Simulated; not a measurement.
Species: PSi34H36 nanodot (central Si replaced) (charge 0, multiplicity 2).

The numbers are results of PBE-D3(BJ)/def2-SVP, not measurements. No frequencies were computed at this level.

Input:
```yaml
crystal:
  periodic: [false, false, false]
  atoms:
    - { symbol: P, position_ang: [-0.005466, 0.028617, 0.109496] }
    - { symbol: Si, position_ang: [-1.334964, -1.361867, 1.370873] }
    - { symbol: Si, position_ang: [-1.667322, 1.672544, -1.632825] }
    - { symbol: Si, position_ang: [1.447593, -1.73586, -1.705632] }
    - { symbol: Si, position_ang: [1.408814, 1.367097, 1.351848] }
    - { symbol: Si, position_ang: [-2.545516, -2.739897, -0.063143] }
    - { symbol: Si, position_ang: [-2.68508, -0.057952, -2.818825] }
    - { symbol: Si, position_ang: [-2.647281, 0.084069, 2.713611] }
    - { symbol: Si, position_ang: [-2.768662, 2.825516, 0.077191] }
    - { symbol: Si, position_ang: [-0.280833, -2.858762, -2.867638] }
    - { symbol: Si, position_ang: [0.075722, -2.66824, 2.738595] }
    - { symbol: Si, position_ang: [0.039695, 2.817092, -2.724376] }
    - { symbol: Si, position_ang: [-0.020811, 2.703341, 2.68945] }
    - { symbol: Si, position_ang: [2.598356, -2.902712, -0.029102] }
    - { symbol: Si, position_ang: [2.604969, -0.045208, -2.823427] }
    - { symbol: Si, position_ang: [2.703661, -0.121486, 2.64217] }
    - { symbol: Si, position_ang: [2.711325, 2.603396, -0.130765] }
    - { symbol: Si, position_ang: [-4.018698, -1.387315, -1.349534] }
    - { symbol: Si, position_ang: [-4.135436, 1.352452, 1.363809] }
    - { symbol: Si, position_ang: [-1.205923, -4.388483, -1.215663] }
    - { symbol: Si, position_ang: [-1.223095, -1.206901, -4.359541] }
    - { symbol: Si, position_ang: [-1.307704, 1.382425, 4.206079] }
    - { symbol: Si, position_ang: [-1.30713, 4.203247, 1.365259] }
    - { symbol: Si, position_ang: [1.287224, -4.256517, 1.452755] }
    - { symbol: Si, position_ang: [1.372416, -1.32782, 4.217333] }
    - { symbol: Si, position_ang: [1.305873, 1.428312, -4.170598] }
    - { symbol: Si, position_ang: [1.390224, 4.176284, -1.322975] }
    - { symbol: Si, position_ang: [4.056701, -1.506478, 1.255987] }
    - { symbol: Si, position_ang: [4.10931, 1.190199, -1.435993] }
    - { symbol: Si, position_ang: [-5.45039, -0.02273, -0.045524] }
    - { symbol: Si, position_ang: [-0.248288, -5.778124, 0.469824] }
    - { symbol: Si, position_ang: [-0.156389, 0.417675, -5.732886] }
    - { symbol: Si, position_ang: [0.073058, 0.07217, 5.614823] }
    - { symbol: Si, position_ang: [0.131863, 5.586345, 0.092976] }
    - { symbol: Si, position_ang: [5.479983, -0.200264, -0.103463] }
    - { symbol: H, position_ang: [-3.233929, -3.272439, 1.177187] }
    - { symbol: H, position_ang: [-3.609111, 0.874327, -3.55142] }
    - { symbol: H, position_ang: [-3.332673, -1.073294, 3.364661] }
    - { symbol: H, position_ang: [-3.616429, 3.662244, -0.824577] }
    - { symbol: H, position_ang: [0.776947, -3.588994, -3.666558] }
    - { symbol: H, position_ang: [-1.137246, -3.292303, 3.360592] }
    - { symbol: H, position_ang: [-0.889975, 3.662055, -3.537631] }
    - { symbol: H, position_ang: [1.140859, 3.402159, 3.319578] }
    - { symbol: H, position_ang: [3.437648, -3.735043, -0.943862] }
    - { symbol: H, position_ang: [3.400354, -0.954024, -3.705769] }
    - { symbol: H, position_ang: [3.454827, 1.024604, 3.248326] }
    - { symbol: H, position_ang: [3.386344, 3.2237, 1.062148] }
    - { symbol: H, position_ang: [-4.820178, -2.287827, -2.214288] }
    - { symbol: H, position_ang: [-4.932239, 2.217927, 2.26614] }
    - { symbol: H, position_ang: [-2.251444, -5.163683, -1.945775] }
    - { symbol: H, position_ang: [-2.226582, -1.933199, -5.189563] }
    - { symbol: H, position_ang: [-2.199021, 2.303224, 4.952922] }
    - { symbol: H, position_ang: [-2.174485, 4.991401, 2.272571] }
    - { symbol: H, position_ang: [2.305863, -4.841516, 2.363488] }
    - { symbol: H, position_ang: [2.280525, -2.195903, 5.003272] }
    - { symbol: H, position_ang: [2.323773, 2.346678, -4.745255] }
    - { symbol: H, position_ang: [2.296084, 4.939028, -2.213621] }
    - { symbol: H, position_ang: [4.826475, -2.378134, 2.175562] }
    - { symbol: H, position_ang: [4.897816, 2.090169, -2.312183] }
    - { symbol: H, position_ang: [-6.310022, 0.832139, -0.888018] }
    - { symbol: H, position_ang: [-6.409049, -0.798108, 0.76038] }
    - { symbol: H, position_ang: [0.498909, -6.876382, -0.178302] }
    - { symbol: H, position_ang: [-0.894239, -6.481666, 1.601742] }
    - { symbol: H, position_ang: [0.640932, -0.28903, -6.755932] }
    - { symbol: H, position_ang: [-0.74853, 1.523945, -6.520977] }
    - { symbol: H, position_ang: [0.896715, 0.930814, 6.485569] }
    - { symbol: H, position_ang: [-0.735497, -0.709463, 6.567565] }
    - { symbol: H, position_ang: [1.000897, 6.377098, 0.981382] }
    - { symbol: H, position_ang: [-0.606329, 6.602127, -0.678374] }
    - { symbol: H, position_ang: [6.457961, 0.579173, 0.674252] }
    - { symbol: H, position_ang: [6.316251, -1.055972, -0.965401] }
basis:
  gaussian: { orbitals: def2-svp }
hamiltonian:
  xc: pbe
  dispersion: d3bj
relax:
  max_steps: 150
  f_tol: 0.02
scf:
  lower_state_search: light
magnetization:
  spin_polarized: true
  initial_magnetization: 1
```

Output:

```
[...]
these checks for a lower state are left out or cut short: starts, cluster_reference, orbital_swaps, neighbouring_geometries, increment
8959 factors; their error is unknown
mean field -277499.12073368 eV, -10197.9045913032 hartree, gradient 2.2e-5 eV, S^2 0.752402; 0 other end points of the search recorded, 0 dependent functions left out
reference -277499.12083844 eV, -10197.9045951528 hartree; 264, 263 occupied and 546, 547 virtual orbitals, 8959 factors
relax step   7: F+E_penalty+E_count = -277505.56609229 eV  Δ(F+E_penalty+E_count) = -1.251e-1 eV  max|allowed force component| = 2.147e-1 eV/Å  Δτ_max = 0.2000 Å  (46 SCF iters, accepted)
these checks for a lower state are left out or cut short: starts, cluster_reference, orbital_swaps, neighbouring_geometries, increment
8959 factors; their error is unknown
mean field -277499.18303258 eV, -10197.9068807452 hartree, gradient 6.9e-5 eV, S^2 0.752813; 0 other end points of the search recorded, 0 dependent functions left out
reference -277499.18313723 eV, -10197.9068845911 hartree; 264, 263 occupied and 546, 547 virtual orbitals, 8959 factors
relax step   8: F+E_penalty+E_count = -277505.61137089 eV  Δ(F+E_penalty+E_count) = -4.528e-2 eV  max|allowed force component| = 2.809e-1 eV/Å  Δτ_max = 0.1639 Å  (40 SCF iters, accepted)
these checks for a lower state are left out or cut short: starts, cluster_reference, orbital_swaps, neighbouring_geometries, increment
8959 factors; their error is unknown
mean field evaluation 160: about -277499.2044 eV, gradient 3.6e-1 eV
mean field -277499.20754425 eV, -10197.9077815325 hartree, gradient 1.7e-5 eV, S^2 0.752460; 0 other end points of the search recorded, 0 dependent functions left out
reference -277499.20764887 eV, -10197.9077853775 hartree; 264, 263 occupied and 546, 547 virtual orbitals, 8959 factors
relax step   9: F+E_penalty+E_count = -277505.63373596 eV  Δ(F+E_penalty+E_count) = -2.237e-2 eV  max|allowed force component| = 2.152e-1 eV/Å  Δτ_max = 0.1340 Å  (45 SCF iters, accepted)
these checks for a lower state are left out or cut short: starts, cluster_reference, orbital_swaps, neighbouring_geometries, increment
8959 factors; their error is unknown
mean field -277499.13013076 eV, -10197.9049366394 hartree, gradient 1.6e-5 eV, S^2 0.752846; 0 other end points of the search recorded, 0 dependent functions left out
reference -277499.13023572 eV, -10197.9049404964 hartree; 264, 263 occupied and 546, 547 virtual orbitals, 8959 factors
relax step  10: F+E_penalty+E_count = -277505.56047049 eV  Δ(F+E_penalty+E_count) = +7.327e-2 eV  max|allowed force component| = 4.879e-1 eV/Å  Δτ_max = 0.1539 Å  (44 SCF iters, rejected (line search))
these checks for a lower state are left out or cut short: starts, cluster_reference, orbital_swaps, neighbouring_geometries, increment
8959 factors; their error is unknown
mean field -277499.22875654 eV, -10197.9085610699 hartree, gradient 2.7e-5 eV, S^2 0.752685; 0 other end points of the search recorded, 0 dependent functions left out
reference -277499.22886126 eV, -10197.9085649182 hartree; 264, 263 occupied and 546, 547 virtual orbitals, 8959 factors
relax step  11: F+E_penalty+E_count = -277505.65234434 eV  Δ(F+E_penalty+E_count) = -1.861e-2 eV  max|allowed force component| = 4.286e-2 eV/Å  Δτ_max = 0.0659 Å  (42 SCF iters, accepted)
these checks for a lower state are left out or cut short: starts, cluster_reference, orbital_swaps, neighbouring_geometries, increment
8959 factors; their error is unknown
mean field -277499.22939158 eV, -10197.9085844071 hartree, gradient 1.8e-5 eV, S^2 0.752716; 0 other end points of the search recorded, 0 dependent functions left out
reference -277499.22949629 eV, -10197.9085882552 hartree; 264, 263 occupied and 546, 547 virtual orbitals, 8959 factors
relax step  12: F+E_penalty+E_count = -277505.65426501 eV  Δ(F+E_penalty+E_count) = -1.921e-3 eV  max|allowed force component| = 2.162e-2 eV/Å  Δτ_max = 0.0262 Å  (40 SCF iters, accepted)
these checks for a lower state are left out or cut short: starts, cluster_reference, orbital_swaps, neighbouring_geometries, increment
8959 factors; their error is unknown
mean field evaluation 192: about -277499.2298 eV, gradient 1.5e-3 eV
mean field -277499.22984883 eV, -10197.9086012109 hartree, gradient 2.1e-5 eV, S^2 0.752700; 0 other end points of the search recorded, 0 dependent functions left out
reference -277499.22995355 eV, -10197.9086050593 hartree; 264, 263 occupied and 546, 547 virtual orbitals, 8959 factors
relax step  13: F+E_penalty+E_count = -277505.65517403 eV  Δ(F+E_penalty+E_count) = -9.090e-4 eV  max|allowed force component| = 1.117e-2 eV/Å  Δτ_max = 0.0143 Å  (36 SCF iters, accepted)
these checks for a lower state are left out or cut short: starts, cluster_reference, orbital_swaps, neighbouring_geometries, increment
8959 factors; their error is unknown
mean field -277499.23004866 eV, -10197.9086085544 hartree, gradient 2.2e-5 eV, S^2 0.752693; 0 other end points of the search recorded, 0 dependent functions left out
reference -277499.23015340 eV, -10197.9086124037 hartree; 264, 263 occupied and 546, 547 virtual orbitals, 8959 factors
relax step  14: F+E_penalty+E_count = -277505.65601737 eV  Δ(F+E_penalty+E_count) = -8.433e-4 eV  max|allowed force component| = 8.265e-3 eV/Å  Δτ_max = 0.0339 Å  (41 SCF iters, accepted)
these checks for a lower state are left out or cut short: starts, cluster_reference, orbital_swaps, neighbouring_geometries, increment
8959 factors; their error is unknown
mean field -277499.23032316 eV, -10197.9086186422 hartree, gradient 2.5e-5 eV, S^2 0.752698; 0 other end points of the search recorded, 0 dependent functions left out
reference -277499.23042792 eV, -10197.9086224920 hartree; 264, 263 occupied and 546, 547 virtual orbitals, 8959 factors
relax step  15: F+E_penalty+E_count = -277505.65633785 eV  Δ(F+E_penalty+E_count) = -3.205e-4 eV  max|allowed force component| = 8.103e-3 eV/Å  Δτ_max = 0.0290 Å  (34 SCF iters, accepted)
8959 factors; their error is unknown
mean field evaluation 224: about -277499.2303 eV, gradient 6.7e-2 eV
mean field evaluation 256: about -277498.7262 eV, gradient 1.8e0 eV
mean field -277499.23032316 eV, -10197.9086186422 hartree, gradient 2.5e-5 eV, S^2 0.752698; 5 other end points of the search recorded, 0 dependent functions left out
reference -277499.23042792 eV, -10197.9086224920 hartree; 264, 263 occupied and 546, 547 virtual orbitals, 8959 factors
Total energy: -277505.65644261 eV, -10198.1447741761 hartree
Atom 0 at    -0.192047     0.001639     0.000283 Å, force     0.003208     0.002792    -0.000407 eV/Å
Atom 1 at    -1.270085    -1.484947     1.516689 Å, force    -0.005944     0.000340    -0.000540 eV/Å
Atom 2 at    -1.250020     1.524864    -1.499771 Å, force     0.002288    -0.002127     0.003677 eV/Å
Atom 3 at     1.182731    -1.301469    -1.288957 Å, force     0.002620     0.004062    -0.005144 eV/Å
Atom 4 at     1.242520     1.259747     1.268693 Å, force     0.003669     0.007132    -0.003058 eV/Å
Atom 5 at    -2.694464    -2.682522     0.075819 Å, force     0.001143    -0.000696    -0.001442 eV/Å
Atom 6 at    -2.674748     0.089684    -2.703386 Å, force     0.002451    -0.000290    -0.000838 eV/Å
Atom 7 at    -2.626029    -0.007285     2.747875 Å, force    -0.001120     0.003424    -0.000859 eV/Å
Atom 8 at    -2.606362     2.767533    -0.032201 Å, force    -0.001140     0.000998    -0.000067 eV/Å
Atom 9 at    -0.125702    -2.680941    -2.674764 Å, force    -0.003967    -0.001462    -0.003587 eV/Å
Atom 10 at     0.012193    -2.886908     2.890044 Å, force     0.003469    -0.007798     0.006078 eV/Å
Atom 11 at     0.053522     2.885910    -2.894150 Å, force    -0.000425     0.004728    -0.006486 eV/Å
Atom 12 at     0.003493     2.680771     2.676866 Å, force     0.000818     0.002548    -0.000427 eV/Å
Atom 13 at     2.542260    -2.706773     0.023494 Å, force     0.001745    -0.001288    -0.000124 eV/Å
Atom 14 at     2.559992    -0.000747    -2.688873 Å, force    -0.001616    -0.001731     0.000923 eV/Å
Atom 15 at     2.604335    -0.082275     2.643419 Å, force     0.001447    -0.000751     0.000594 eV/Å
Atom 16 at     2.622348     2.623076    -0.067625 Å, force    -0.001229     0.000312     0.001783 eV/Å
Atom 17 at    -3.994141    -1.262570    -1.289773 Å, force     0.001186    -0.003750     0.001941 eV/Å
Atom 18 at    -3.924437     1.392061     1.360092 Å, force     0.002018    -0.000861     0.004771 eV/Å
Atom 19 at    -1.431955    -4.094224    -1.318126 Å, force    -0.001146    -0.000826     0.006479 eV/Å
Atom 20 at    -1.411153    -1.317435    -4.100879 Å, force    -0.000804     0.002781    -0.002128 eV/Å
Atom 21 at    -1.296858     1.357094     4.126205 Å, force    -0.000849    -0.002149     0.000744 eV/Å
Atom 22 at    -1.276289     4.136962     1.340083 Å, force    -0.000056     0.002504     0.001620 eV/Å
Atom 23 at     1.306167    -4.167424     1.395519 Å, force    -0.008103    -0.000429     0.006011 eV/Å
Atom 24 at     1.372909    -1.423546     4.136351 Å, force    -0.005692    -0.002900    -0.000837 eV/Å
Atom 25 at     1.344890     1.378038    -4.161108 Å, force    -0.004287     0.001112    -0.000303 eV/Å
Atom 26 at     1.412152     4.122885    -1.421243 Å, force    -0.001409    -0.000032     0.001936 eV/Å
Atom 27 at     4.013725    -1.415473     1.320545 Å, force     0.002884    -0.001563    -0.000500 eV/Å
Atom 28 at     4.031143     1.289591    -1.390727 Å, force     0.002922    -0.001609    -0.000006 eV/Å
Atom 29 at    -5.375610     0.089116     0.048578 Å, force     0.001241    -0.002468    -0.002748 eV/Å
Atom 30 at    -0.071929    -5.487929     0.010579 Å, force     0.000579    -0.004950    -0.000832 eV/Å
Atom 31 at    -0.033347    -0.000457    -5.488063 Å, force     0.001974    -0.000842    -0.004022 eV/Å
Atom 32 at     0.070445     0.003488     5.487848 Å, force    -0.001210    -0.000257    -0.000214 eV/Å
Atom 33 at     0.109964     5.486794    -0.005895 Å, force    -0.000955    -0.000447    -0.000100 eV/Å
Atom 34 at     5.390560    -0.086883    -0.050377 Å, force     0.000330     0.000286     0.001156 eV/Å
Atom 35 at    -3.634021    -3.504592     0.928159 Å, force    -0.000867    -0.001781     0.002679 eV/Å
Atom 36 at    -3.603688     0.944100    -3.535282 Å, force     0.000039     0.003323    -0.002266 eV/Å
Atom 37 at    -3.567798    -0.834057     3.592940 Å, force    -0.002158    -0.004346     0.003119 eV/Å
Atom 38 at    -3.537318     3.619219    -0.864752 Å, force     0.000597     0.001735    -0.003380 eV/Å
Atom 39 at     0.879214    -3.484984    -3.468747 Å, force     0.001416     0.000502    -0.001464 eV/Å
Atom 40 at    -0.762195    -3.798761     3.820835 Å, force     0.001507     0.001167    -0.000983 eV/Å
Atom 41 at    -0.703223     3.822496    -3.814983 Å, force     0.000703    -0.001736     0.001912 eV/Å
Atom 42 at     1.049170     3.449939     3.452664 Å, force     0.001194     0.000860    -0.000742 eV/Å
Atom 43 at     3.309715    -3.520814    -0.997189 Å, force     0.000411     0.000851    -0.001700 eV/Å
Atom 44 at     3.325817    -1.029607    -3.494305 Å, force    -0.000681     0.000584    -0.000154 eV/Å
Atom 45 at     3.413274     0.921830     3.437582 Å, force     0.001947     0.002137    -0.001059 eV/Å
Atom 46 at     3.431068     3.412159     0.940938 Å, force     0.000102    -0.000591    -0.001219 eV/Å
Atom 47 at    -4.826456    -2.154243    -2.185515 Å, force     0.000534    -0.001885    -0.001786 eV/Å
Atom 48 at    -4.707535     2.311434     2.272054 Å, force    -0.000438     0.001552     0.001498 eV/Å
Atom 49 at    -2.350114    -4.925498    -2.185393 Å, force    -0.001149    -0.000686    -0.001339 eV/Å
Atom 50 at    -2.329607    -2.180238    -4.936624 Å, force    -0.000176    -0.000642    -0.000310 eV/Å
Atom 51 at    -2.174054     2.245751     4.978879 Å, force    -0.000870     0.001773    -0.000117 eV/Å
Atom 52 at    -2.153934     4.997085     2.221274 Å, force     0.000069    -0.000711     0.000876 eV/Å
Atom 53 at     2.274219    -5.051721     2.149242 Å, force     0.000533    -0.000070     0.001028 eV/Å
Atom 54 at     2.344776    -2.199526     4.996727 Å, force     0.001518    -0.002235     0.000364 eV/Å
Atom 55 at     2.325937     2.121579    -5.039766 Å, force    -0.000108     0.000599    -0.000404 eV/Å
Atom 56 at     2.397224     4.974298    -2.190555 Å, force     0.000806     0.000556    -0.001662 eV/Å
Atom 57 at     4.844645    -2.316920     2.204676 Å, force     0.000198    -0.000658    -0.000245 eV/Å
Atom 58 at     4.872849     2.167189    -2.288528 Å, force     0.000952    -0.000341    -0.000503 eV/Å
Atom 59 at    -6.247822     0.969884    -0.811842 Å, force     0.000059     0.000385    -0.000358 eV/Å
Atom 60 at    -6.261648    -0.762284     0.924133 Å, force    -0.001106    -0.001277     0.000998 eV/Å
Atom 61 at     0.790710    -6.364405    -0.865532 Å, force    -0.003784     0.005660     0.003063 eV/Å
Atom 62 at    -0.950434    -6.381358     0.853191 Å, force     0.003544     0.003353    -0.005205 eV/Å
Atom 63 at     0.829740    -0.883558    -6.356871 Å, force    -0.003057     0.002159     0.004178 eV/Å
Atom 64 at    -0.900959     0.845264    -6.389027 Å, force     0.003023    -0.004219     0.002288 eV/Å
Atom 65 at     0.982573     0.863621     6.328631 Å, force    -0.000275     0.001132    -0.001096 eV/Å
Atom 66 at    -0.801000    -0.807511     6.415893 Å, force    -0.000708    -0.000954     0.000406 eV/Å
Atom 67 at     1.022806     6.321542     0.859331 Å, force    -0.000489    -0.000295     0.000798 eV/Å
Atom 68 at    -0.749314     6.420177    -0.823781 Å, force    -0.000066     0.000135    -0.000646 eV/Å
Atom 69 at     6.300010     0.762591     0.803245 Å, force    -0.000062     0.000516     0.000627 eV/Å
Atom 70 at     6.247200    -0.969526    -0.924767 Å, force     0.000803    -0.000345    -0.000235 eV/Å
Dipole moment:     0.106593    -0.003604     0.000195 e Å
```

Cost: around 2.7 core-hours (rough).
